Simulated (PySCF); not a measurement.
How methods differ on the ionisation energy of Rn

Rn [Rn] (1S) → Rn⁺ [Xe] 4f14 5d10 6s2 6p5 (2P), as a difference of total energies. All numbers are calculated (PySCF 2.14, a scalar-relativistic core potential, in cc-pVTZ-PP with ECP60MDF (5s4p3d1f, 39 functions)). Correlated levels: valence: 5s2 5p6 5d10 frozen. The calculations carry no spin-orbit coupling.

```json
{"method": "UHF", "ionisation energy (eV)": "10.844", "difference from reference (eV)": "+0.096"}
{"method": "PBE", "ionisation energy (eV)": "11.671", "difference from reference (eV)": "+0.923"}
{"method": "MN15", "ionisation energy (eV)": "11.590", "difference from reference (eV)": "+0.842"}
{"method": "MP2 (valence)", "ionisation energy (eV)": "11.573", "difference from reference (eV)": "+0.825"}
{"method": "SCS-MP2 (valence)", "ionisation energy (eV)": "11.515", "difference from reference (eV)": "+0.767"}
{"method": "CCSD (valence)", "ionisation energy (eV)": "11.512", "difference from reference (eV)": "+0.764"}
{"method": "CCSD(T) (valence)", "ionisation energy (eV)": "11.543", "difference from reference (eV)": "+0.795"}
```

Reference: 10.748 eV (measured; NIST Atomic Spectra Database, ionization energies).

The reference lies between the lowest fine-structure levels, while these numbers refer to the centres of the terms.

Errors of the correlated levels include the incompleteness of this basis and the frozen core.
